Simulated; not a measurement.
The gradient vanishes at this geometry of [SiBr3]−.

```xyz
4

Si    -0.4765     0.0000     0.0000
Br    -0.6944     0.0000     2.5978
Br    -0.6944     0.0000    -2.5978
Br     1.8651     0.0000     0.0000
```
Charge -1, spin multiplicity 1.

### Question
Minimum or saddle, according to PBE/def2-TZVPD, restricted?

### Answer
First-order saddle, 130i cm⁻¹. Modes (cm⁻¹): 130i, 65, 85, 128, 226, 342. The lowest imaginary mode moves mainly Si1. Stepping along it and relaxing lowers the energy by 21.9 kcal/mol: the bonds are kept, in a shape that is pyramidal, angles summing to 297° (that point against this one: Br–Si 2.41 against 2.34/2.61 Å; sorted bond angles differing by up to 71°), and the point group is then C3v (minimum).
